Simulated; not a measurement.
## A relaxation, step by step

CBrS$_{2}$ (SMILES [Br-].S=C=S) (charge -1), singlet, PBE0-D4/def2-TZVPD. Settings:

```yaml
hamiltonian: {xc: pbe0, dispersion: d4}
relax: {f_tol: 0.005, max_steps: 200}
```

Start (the SMILES describes the start alone):

```xyz
4
angstrom
Br 0.3411 -0.2051 -3.2662
S -1.0103 0.1156 2.3977
C -0.0575 0.0732 1.1140
S 0.7266 0.0164 -0.2454
```

```tsv
step	energy less the last (meV)	largest force component (eV/Å)
1	39.7	1.329
2	11.7	0.684
3	2.8	0.102
4	2.2	0.085
5	0.2	0.078
6	0.0	0.012
7	0.0	0.006
8	0.0	0.001
```

Step 2, positions (Å) and forces (eV/Å):

```tsv
atom	x	y	z	Fx	Fy	Fz
Br1	0.349	-0.205	-3.264	0.003	-0.002	-0.026
S2	-0.995	0.116	2.393	0.341	-0.008	-0.369
C3	-0.061	0.073	1.110	-0.019	-0.024	-0.288
S4	0.708	0.016	-0.239	-0.325	0.034	0.684
```

Step 3, positions (Å) and forces (eV/Å):

```tsv
atom	x	y	z	Fx	Fy	Fz
Br1	0.356	-0.204	-3.266	-0.001	-0.003	-0.038
S2	-0.981	0.117	2.390	0.027	0.006	0.058
C3	-0.067	0.072	1.107	-0.102	-0.008	-0.029
S4	0.692	0.016	-0.231	0.076	0.005	0.009
```

Step 4, positions (Å) and forces (eV/Å):

| atom | x | y | z | Fx | Fy | Fz |
| --- | --- | --- | --- | --- | --- | --- |
| Br1 | 0.360 | -0.205 | -3.274 | 0.000 | -0.002 | -0.031 |
| S2 | -0.978 | 0.117 | 2.396 | 0.025 | 0.005 | 0.047 |
| C3 | -0.070 | 0.072 | 1.108 | -0.085 | -0.007 | -0.028 |
| S4 | 0.688 | 0.016 | -0.230 | 0.060 | 0.004 | 0.012 |

Last step (8):

```
atom    x (Å)    y (Å)    z (Å)
 Br1   0.4159  -0.2067  -3.3405
  S2  -0.9314   0.1236   2.4595
  C3  -0.1025   0.0711   1.1208
  S4   0.6178   0.0121  -0.2397
```

Hardware: 4 CPU threads of an Arm Neoverse V1, shared host. Wall time about 28 s.
